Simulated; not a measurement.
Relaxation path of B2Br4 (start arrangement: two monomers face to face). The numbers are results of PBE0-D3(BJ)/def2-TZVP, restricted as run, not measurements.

```xyz
6

B      0.0000     0.0000    -1.3400
B      0.0000     0.0000     1.3400
Br     2.0400     0.0000    -1.3400
Br    -2.0400     0.0000    -1.3400
Br     0.0000     2.0400     1.3400
Br     0.0000    -2.0400     1.3400
```
Charge 0, spin multiplicity 1.

Energy above the end point at the optimiser's evaluations (trial steps that it rejected included):

(evaluation, kcal/mol): (1, 164.84); (2, 100.45); (3, 44.23); (4, 21.93); (5, 3.87); (6, 0.22); (7, 0.00); (8, 0.00); (9, 0.00)

Distances along the way (Å):

```csv
evaluation,B1–B2
1,2.68
2,2.29
4,1.50
5,1.64
7,1.67
9,1.67
```

Outcome: the atoms rearrange to a network that is three-dimensional, 5 bonds (2 B with 3 neighbours, 4 Br with 1 neighbour), SMILES BrB(Br)B(Br)Br; very flat minimum (lowest mode 19 cm⁻¹; its symmetry is not resolved) (D2d).
